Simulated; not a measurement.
Neutral lawrencium inside a hard spherical wall (all orbitals vanish at R), configuration held at [Rn] 5f14 7s2 7p1 and not refilled when levels cross. Calculated with a radial shooting solver on a logarithmic mesh with Libxc functionals: scalar-relativistic Kohn-Sham, PBE, spin-polarised, spherical densities, finite nucleus; open shells are filled with parallel spins first (spin-orbit coupling, left out, can overturn this in heavy ions); Fermi nuclear charge, rms radius 5.95 fm (estimated from 0.836 A^(1/3) + 0.57 fm). Eigenvalues in eV for spin up, with the zero of energy where the potential of the charges vanishes at infinity; a dash marks a level that is unbound or too diffuse for the functional's potential to be trusted. A positive occupied level is held by the wall or, in an anion where self-interaction has pushed it up, behind a barrier. The pressure on the wall is -dE/dV.

| R (bohr) | E (hartree) | kinetic (hartree) | e(6p) | e(5f) | e(7s) | e(6d, empty) | e(7p) | e(6f, empty) | pressure (GPa) |
|---|---|---|---|---|---|---|---|---|---|
| free | -37491.9845 | 46604.345 | -32.352 | -14.334 | -6.683 | -3.046 | -2.120 | - | 0 |
| 20 | -37491.9845 | 46604.345 | -32.351 | -14.334 | -6.683 | -3.045 | -2.119 | 1.001 | < 0.0001 |
| 15 | -37491.9844 | 46604.346 | -32.332 | -14.315 | -6.668 | -3.029 | -2.105 | 1.655 | 0.00116 |
| 12 | -37491.9831 | 46604.354 | -32.243 | -14.225 | -6.601 | -2.954 | -2.027 | 2.568 | 0.0158 |
| 10 | -37491.9787 | 46604.378 | -32.042 | -14.021 | -6.458 | -2.785 | -1.819 | 3.707 | 0.0988 |
| 8 | -37491.9580 | 46604.488 | -31.455 | -13.425 | -6.044 | -2.286 | -1.089 | 5.912 | 0.779 |
| 5 | -37491.5941 | 46606.081 | -27.471 | -9.260 | -1.853 | 1.716 | 6.548 | 17.377 | 37.0 |
| 4 | -37490.8296 | 46609.072 | -23.511 | -4.876 | 5.217 | 6.845 | 18.495 | 29.570 | 198 |
| 3.5 | -37489.8325 | 46612.945 | -19.817 | -0.677 | 13.612 | 12.174 | 31.692 | 40.884 | 543 |
| 2.5 | -37481.8852 | 46643.256 | 1.494 | 21.800 | 69.903 | 43.635 | 109.12 | 96.436 | 6890 |
| 2 | -37464.3930 | 46705.967 | 39.689 | 54.873 | 170.25 | 97.789 | 233.13 | 176.11 | 35800 |

Run times: 11 timed runs behind this took 0.3 to 0.37 s of wall time each (median 0.35 s), on one thread (processor not recorded).
